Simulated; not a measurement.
Species: Zr2+. Configuration: [Kr] 4d2.

Method: Dirac Kohn-Sham, PBE, spin-unpolarised, spherical densities, finite nucleus; open shells fill j = l - 1/2 first; Fermi nuclear charge, rms radius 4.2694 fm; computed with a radial shooting solver on a logarithmic mesh with Libxc functionals.

Energy parts (hartree):
part                       energy
total                 -3598.18314
kinetic                3718.38118
electron-nucleus      -8663.41598
Hartree                1460.61313
exchange-correlation   -113.76147

Orbitals (lengths in bohr, moments of r in powers of bohr; <r^-3> diverges for s and p1/2; r(max) is where P^2 peaks):
orbital  occ.  eigenvalue (hartree)  <r^-3>     <r^2>      <r>   r(max)  small-component weight
1s1/2       2             -655.2920       -  0.001853  0.03707  0.02414                2.12e-02
2s1/2       2             -91.23854       -   0.03111   0.1623   0.1371                4.31e-03
2p1/2       2             -83.56464       -   0.02360   0.1387   0.1070                4.31e-03
2p3/2       4             -80.40934    2035   0.02498   0.1430   0.1106                4.18e-03
3s1/2       2             -15.39867       -    0.2409   0.4582   0.4084                1.12e-03
3p1/2       2             -12.54166       -    0.2414   0.4549   0.3963                1.07e-03
3p3/2       4             -12.03933   327.8    0.2524   0.4654   0.4054                1.03e-03
3d3/2       4              -7.00302   46.45    0.2455   0.4504   0.3459                9.16e-04
3d5/2       6              -6.91125   44.48    0.2493   0.4540   0.3486                9.06e-04
4s1/2       2              -2.53198       -     1.667    1.213    1.079                2.35e-04
4p1/2       2              -1.76626       -     2.069    1.344    1.163                1.93e-04
4p3/2       4              -1.70089   42.77     2.162    1.374    1.189                1.86e-04
4d3/2       2              -0.63773   2.978     4.778    2.002    1.555                9.22e-05
4d5/2       0              -0.63204   2.841     4.851    2.017    1.567                9.09e-05

The highest occupied level is 4d3/2 at -17.354 eV. Summed over all electrons, <r^2> = 30.34 bohr^2, which gives a Langevin (diamagnetic) susceptibility term of -24 x 10^-6 cm^3/mol.

Run time: the calculation behind this took 0.11 s of wall time on one thread (processor not recorded).
